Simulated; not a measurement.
Reactions of CH$_{7}$BFNSi, SMILES `NC[SiH2]BF`.

Computed with an electronic-structure code on PBE0-D4/def2-TZVP structures; ΔE is electronic, products minus reactants. CCSD(T)/CBS is the MP2 limit (def2-TZVPP, def2-QZVPP) plus CCSD(T) − MP2 in def2-TZVPP, frozen cores. This one scheme is used for every species, atoms too. No spin–orbit coupling; open shells (•) take unrestricted orbitals. Spin–orbit coupling would lower the free atoms: a little for B, C, F, Si. def2 core potentials past Kr. For In outer-core shells are correlated without core-valence functions, so the limit isn't a true one: a few kJ/mol of doubt a bond, and 10 to 20 or more in all where bonds break to atoms. Each species was taken in one conformer, which may not be the lowest. Close contacts that the SMILES don't draw, and that count in the energies: F···Al 2.04 Å in `[OH][AlH][S]BF`.

(1) Order these by ΔE at CCSD(T)/CBS, lowest first. (Estimate.)
A. `NC[SiH2]BF` → `N[SiH2]BF` + `[CH2]` (triplet)
B. `NC[SiH2]BF` + H₂S → `NC[SiH2]S` + `BF`
C. `NC[SiH2]BF` + SiH₄ → `FB[SiH2][SiH3]` + CH₃NH₂
D. `NC[SiH2]BF` → B• + C• + F• + 7 H• + N• + Si•
E. `NC[SiH2]BF` + H₂ → `B[SiH2]CN` + H–F
F. `NC[SiH2]BF` + `[OH][AlH][SH]` → `[OH][AlH][S]BF` + `NC[SiH3]`
G. `NC[SiH2]BF` + `N=C=O` → `O=C=NBF` + `NC[SiH3]`
H. `NC[SiH2]BF` + `[OH][InH2]` → `NC[O][InH2]` + `FB[SiH3]`

Largest T1 diagnostic: 0.018, for `N=C=O`.

## Answers

(1) G (-145.5 kJ/mol), F (-124.1 kJ/mol), B (-90.6 kJ/mol), C (-23.2 kJ/mol), H (+40.4 kJ/mol), E (+116.5 kJ/mol), A (+338.5 kJ/mol), D (+4233.2 kJ/mol).

Wall-clock times of runs on species here (2 to 12 atoms): PBE0-D4/def2-TZVPP single point (20 runs), 0.05 to 5.5 s each on 2 to 4 threads; PBE0-D4/def2-TZVP vibrational analysis (17 runs), 0.15 s to 3.7 min each on 2 threads. They ran on various AMD EPYC and Arm Neoverse processors (where recorded). Some hosts were shared with other jobs. The program was a development build.
